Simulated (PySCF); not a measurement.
# Orbital levels and atomic charges

System: C26H46B32 (borane linked).

Cartesian coordinates (Å):
```
  1 C    -0.001    0.000   15.367
  2 B     1.319    0.008   14.430
  3 B    -0.008    1.321   14.433
  4 B    -1.320   -0.008   14.430
  5 B     0.007   -1.321   14.432
  6 B     0.922    0.940   12.965
  7 B    -0.935    0.927   12.966
  8 B    -0.923   -0.939   12.965
  9 B     0.935   -0.927   12.967
 10 C     0.000    0.000   12.009
 11 H     0.000    0.000   16.445
 12 H     2.367    0.014   14.960
 13 H    -0.014    2.368   14.966
 14 H    -2.368   -0.013   14.960
 15 H     0.013   -2.367   14.966
 16 H     1.664    1.676   12.429
 17 H    -1.689    1.654   12.435
 18 H    -1.665   -1.676   12.429
 19 H     1.689   -1.653   12.436
 20 C     0.000    0.000   10.540
 21 C    -0.091    1.191    9.821
 22 C    -0.096    1.191    8.441
 23 C     0.001    0.001    7.723
 24 C     0.096   -1.190    8.442
 25 C     0.091   -1.190    9.821
 26 H    -0.159    2.128   10.355
 27 H    -0.173    2.127    7.907
 28 H     0.175   -2.125    7.907
 29 H     0.159   -2.128   10.354
 30 C     0.000    0.000    6.254
 31 B     1.068   -0.773    5.299
 32 B     0.767    1.070    5.295
 33 B    -1.068    0.774    5.299
 34 B    -0.766   -1.070    5.296
 35 B     1.299    0.210    3.837
 36 B    -0.217    1.301    3.832
 37 B    -1.298   -0.210    3.837
 38 B     0.217   -1.301    3.832
 39 C     0.000    0.000    2.877
 40 H     1.922   -1.376    5.835
 41 H     1.392    1.914    5.821
 42 H    -1.922    1.376    5.835
 43 H    -1.391   -1.913    5.822
 44 H     2.334    0.394    3.315
 45 H    -0.378    2.333    3.295
 46 H    -2.334   -0.394    3.315
 47 H     0.377   -2.333    3.296
 48 C     0.001   -0.001    1.408
 49 C    -1.062    0.545    0.689
 50 C    -1.063    0.542   -0.690
 51 C     0.001   -0.001   -1.408
 52 C     1.066   -0.542   -0.690
 53 C     1.063   -0.545    0.689
 54 H    -1.897    0.975    1.223
 55 H    -1.901    0.966   -1.225
 56 H     1.903   -0.965   -1.225
 57 H     1.898   -0.976    1.223
 58 C     0.000    0.000   -2.877
 59 B    -0.398    1.257   -3.832
 60 B    -1.257   -0.390   -3.833
 61 B     0.398   -1.257   -3.832
 62 B     1.258    0.390   -3.835
 63 B    -1.167    0.615   -5.298
 64 B    -0.609   -1.166   -5.293
 65 B     1.167   -0.615   -5.299
 66 B     0.609    1.166   -5.293
 67 C     0.000    0.000   -6.254
 68 H    -0.701    2.258   -3.299
 69 H    -2.254   -0.715   -3.305
 70 H     0.701   -2.259   -3.300
 71 H     2.254    0.715   -3.306
 72 H    -2.096    1.091   -5.836
 73 H    -1.111   -2.092   -5.814
 74 H     2.096   -1.090   -5.837
 75 H     1.110    2.091   -5.814
 76 C     0.000    0.000   -7.723
 77 C    -0.156    1.184   -8.442
 78 C    -0.150    1.184   -9.822
 79 C     0.000    0.000  -10.541
 80 C     0.151   -1.185   -9.822
 81 C     0.155   -1.184   -8.442
 82 H    -0.280    2.115   -7.909
 83 H    -0.265    2.117  -10.355
 84 H     0.266   -2.118  -10.354
 85 H     0.280   -2.115   -7.909
 86 C     0.000    0.000  -12.010
 87 B     1.059   -0.782  -12.966
 88 B     0.777    1.063  -12.967
 89 B    -1.060    0.782  -12.967
 90 B    -0.778   -1.063  -12.967
 91 B     1.304    0.199  -14.431
 92 B    -0.200    1.306  -14.433
 93 B    -1.304   -0.200  -14.432
 94 B     0.200   -1.306  -14.434
 95 C     0.000    0.000  -15.368
 96 H     1.908   -1.393  -12.432
 97 H     1.405    1.899  -12.434
 98 H    -1.909    1.392  -12.432
 99 H    -1.407   -1.900  -12.435
100 H     2.340    0.358  -14.961
101 H    -0.358    2.340  -14.967
102 H    -2.340   -0.359  -14.961
103 H     0.358   -2.341  -14.967
104 H     0.000    0.000  -16.446
```

Method: PBE0/6-31G*, gas phase, PySCF, fitting set def2-universal-JFIT up to Ne and JKFIT beyond, grid level 1.

Question: Give the orbital energies near the gap.

Answer: 
| orbital | eV |
| --- | --- |
| HOMO-4 | -7.52 |
| HOMO-3 | -7.52 |
| HOMO-2 | -7.22 |
| HOMO-1 | -7.04 |
| HOMO | -6.88 |
| LUMO | -1.83 |
| LUMO+1 | -1.68 |
| LUMO+2 | -1.58 |
| LUMO+3 | -1.28 |

Question: Give the partial charges of the non-hydrogen atoms.

Answer: 
```json
{"atom": "C1", "Mulliken": "-0.33", "IAO": "-0.23", "Hirshfeld": "-0.06"}
{"atom": "B2", "Mulliken": "-0.06", "IAO": "-0.04", "Hirshfeld": "0.03"}
{"atom": "B3", "Mulliken": "-0.06", "IAO": "-0.05", "Hirshfeld": "0.03"}
{"atom": "B4", "Mulliken": "-0.06", "IAO": "-0.04", "Hirshfeld": "0.03"}
{"atom": "B5", "Mulliken": "-0.06", "IAO": "-0.05", "Hirshfeld": "0.03"}
{"atom": "B6", "Mulliken": "-0.05", "IAO": "-0.06", "Hirshfeld": "0.03"}
{"atom": "B7", "Mulliken": "-0.05", "IAO": "-0.06", "Hirshfeld": "0.03"}
{"atom": "B8", "Mulliken": "-0.05", "IAO": "-0.06", "Hirshfeld": "0.03"}
{"atom": "B9", "Mulliken": "-0.05", "IAO": "-0.06", "Hirshfeld": "0.03"}
{"atom": "C10", "Mulliken": "-0.21", "IAO": "-0.08", "Hirshfeld": "-0.02"}
{"atom": "C20", "Mulliken": "0.17", "IAO": "0.02", "Hirshfeld": "0.02"}
{"atom": "C21", "Mulliken": "-0.20", "IAO": "-0.14", "Hirshfeld": "-0.04"}
{"atom": "C22", "Mulliken": "-0.20", "IAO": "-0.14", "Hirshfeld": "-0.04"}
{"atom": "C23", "Mulliken": "0.18", "IAO": "0.02", "Hirshfeld": "0.02"}
{"atom": "C24", "Mulliken": "-0.20", "IAO": "-0.14", "Hirshfeld": "-0.04"}
{"atom": "C25", "Mulliken": "-0.20", "IAO": "-0.14", "Hirshfeld": "-0.04"}
{"atom": "C30", "Mulliken": "-0.23", "IAO": "-0.08", "Hirshfeld": "-0.02"}
{"atom": "B31", "Mulliken": "-0.06", "IAO": "-0.06", "Hirshfeld": "0.03"}
{"atom": "B32", "Mulliken": "-0.06", "IAO": "-0.05", "Hirshfeld": "0.03"}
{"atom": "B33", "Mulliken": "-0.06", "IAO": "-0.06", "Hirshfeld": "0.03"}
{"atom": "B34", "Mulliken": "-0.06", "IAO": "-0.05", "Hirshfeld": "0.03"}
{"atom": "B35", "Mulliken": "-0.06", "IAO": "-0.05", "Hirshfeld": "0.03"}
{"atom": "B36", "Mulliken": "-0.06", "IAO": "-0.05", "Hirshfeld": "0.03"}
{"atom": "B37", "Mulliken": "-0.06", "IAO": "-0.05", "Hirshfeld": "0.03"}
{"atom": "B38", "Mulliken": "-0.06", "IAO": "-0.05", "Hirshfeld": "0.03"}
{"atom": "C39", "Mulliken": "-0.23", "IAO": "-0.08", "Hirshfeld": "-0.02"}
{"atom": "C48", "Mulliken": "0.17", "IAO": "0.02", "Hirshfeld": "0.02"}
{"atom": "C49", "Mulliken": "-0.20", "IAO": "-0.14", "Hirshfeld": "-0.04"}
{"atom": "C50", "Mulliken": "-0.20", "IAO": "-0.14", "Hirshfeld": "-0.04"}
{"atom": "C51", "Mulliken": "0.18", "IAO": "0.02", "Hirshfeld": "0.02"}
{"atom": "C52", "Mulliken": "-0.20", "IAO": "-0.14", "Hirshfeld": "-0.04"}
{"atom": "C53", "Mulliken": "-0.20", "IAO": "-0.14", "Hirshfeld": "-0.04"}
{"atom": "C58", "Mulliken": "-0.23", "IAO": "-0.08", "Hirshfeld": "-0.02"}
{"atom": "B59", "Mulliken": "-0.06", "IAO": "-0.06", "Hirshfeld": "0.03"}
{"atom": "B60", "Mulliken": "-0.06", "IAO": "-0.05", "Hirshfeld": "0.03"}
{"atom": "B61", "Mulliken": "-0.06", "IAO": "-0.06", "Hirshfeld": "0.03"}
{"atom": "B62", "Mulliken": "-0.06", "IAO": "-0.05", "Hirshfeld": "0.03"}
{"atom": "B63", "Mulliken": "-0.06", "IAO": "-0.05", "Hirshfeld": "0.03"}
{"atom": "B64", "Mulliken": "-0.06", "IAO": "-0.05", "Hirshfeld": "0.03"}
{"atom": "B65", "Mulliken": "-0.06", "IAO": "-0.05", "Hirshfeld": "0.03"}
{"atom": "B66", "Mulliken": "-0.06", "IAO": "-0.05", "Hirshfeld": "0.03"}
{"atom": "C67", "Mulliken": "-0.23", "IAO": "-0.08", "Hirshfeld": "-0.02"}
{"atom": "C76", "Mulliken": "0.17", "IAO": "0.02", "Hirshfeld": "0.02"}
{"atom": "C77", "Mulliken": "-0.20", "IAO": "-0.14", "Hirshfeld": "-0.04"}
{"atom": "C78", "Mulliken": "-0.20", "IAO": "-0.14", "Hirshfeld": "-0.04"}
{"atom": "C79", "Mulliken": "0.17", "IAO": "0.02", "Hirshfeld": "0.02"}
{"atom": "C80", "Mulliken": "-0.20", "IAO": "-0.14", "Hirshfeld": "-0.04"}
{"atom": "C81", "Mulliken": "-0.20", "IAO": "-0.14", "Hirshfeld": "-0.04"}
{"atom": "C86", "Mulliken": "-0.21", "IAO": "-0.08", "Hirshfeld": "-0.02"}
{"atom": "B87", "Mulliken": "-0.05", "IAO": "-0.06", "Hirshfeld": "0.03"}
{"atom": "B88", "Mulliken": "-0.05", "IAO": "-0.06", "Hirshfeld": "0.03"}
{"atom": "B89", "Mulliken": "-0.05", "IAO": "-0.06", "Hirshfeld": "0.03"}
{"atom": "B90", "Mulliken": "-0.05", "IAO": "-0.06", "Hirshfeld": "0.03"}
{"atom": "B91", "Mulliken": "-0.06", "IAO": "-0.04", "Hirshfeld": "0.03"}
{"atom": "B92", "Mulliken": "-0.06", "IAO": "-0.05", "Hirshfeld": "0.03"}
{"atom": "B93", "Mulliken": "-0.06", "IAO": "-0.04", "Hirshfeld": "0.03"}
{"atom": "B94", "Mulliken": "-0.06", "IAO": "-0.05", "Hirshfeld": "0.03"}
{"atom": "C95", "Mulliken": "-0.33", "IAO": "-0.23", "Hirshfeld": "-0.06"}
```

Time and hardware: the PySCF run behind this (104 atoms in its input) took 6.7 min on 8 threads of Arm Neoverse V1, with a peak memory of 5.3 GiB. The host was shared, so the time is rough.
